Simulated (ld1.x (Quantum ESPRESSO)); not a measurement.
**hafnium: ultrasoft pseudisation with BLYP, fully relativistic reference atom.**

| Property | Result |
| --- | --- |
| Element | Hf |
| Generator | ld1.x (Quantum ESPRESSO) 7.5 |
| Type | ultrasoft |
| Functional | BLYP |
| Relativity | fully relativistic |
| Frozen core | [Xe] 4f14 |
| Valence charge | 4 |
| Reference configuration | 5d2 6s0 6p0 (charge +2) |
| Partial waves | 6s (bound, empty): rcut 1.75, rcutus 2.40 bohr; 6s channel at -0.1 Ry: rcut 1.75, rcutus 2.40 bohr; 6p (bound, empty): rcut 3.75, rcutus 4.10 bohr; 6p channel at 0.75 Ry: rcut 3.75, rcutus 4.10 bohr; 5d (bound): rcut 1.60, rcutus 2.00 bohr; 5d channel at 1.15 Ry: rcut 1.60, rcutus 2.00 bohr |
| Local potential | all-electron potential smoothed inside 2.10 bohr (lloc = -1) |
| Core correction | none |
| Augmentation charge | PSQ, inside the norm-conserving radii |

Open shells are filled in proportion to 2j + 1 (rel_dist='average').

What the tests gave:

| Quantity | Value |
| --- | --- |
| Configuration tests | test run stopped at test 4 of 7 (negative rho), 2 before it not solved; not counted: 5d2 6s2 6p0 (solver errors, printed error -12.2 eV); 5d2 6s1 6p0 (solver errors, printed error -3.3 eV) |
| Lowest eigenvalue of the overlap operator | -0.08 (s channel); it is negative, so in a basis up to 400 Ry S is not positive definite and the file is unfit for use |
| Density cutoff estimated by the generator | 158 Ry |

The ghost test of this file was not conclusive. Its overlap operator is not positive definite in a basis up to 400 Ry (lowest eigenvalue s -0.08), so the file is unfit for use: the generalised eigenproblem breaks down once the basis is large enough, and its test numbers describe a broken file.

Generation and tests took about 3 s on one core of a shared server CPU.
